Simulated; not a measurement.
The gradient vanishes at this geometry of dimethyl telluride.

```xyz
9

C      1.5840     0.0689     0.1133
Te     0.0511     0.6822    -1.2817
C     -1.5848    -0.0800    -0.0923
H      1.5640    -1.0199     0.2304
H      2.5454     0.3767    -0.3143
H      1.4309     0.5694     1.0754
H     -1.4742    -1.1616     0.0393
H     -2.5071     0.1322    -0.6458
H     -1.6093     0.4320     0.8756
```
Charge 0, spin multiplicity 1.

### Question
A frequency calculation with PBE/def2-TZVP with def2 ECPs, unrestricted follows. What does it show?

### Answer
Minimum. Modes (cm⁻¹): 114, 122, 163, 512, 517, 759, 793, 825, 867, 1198, 1215, 1403 (the lowest ones). No other multiplicity that converged ends lower. At this point <S²> = 0.00. Spin–orbit coupling is left out, which matters for heavy atoms.
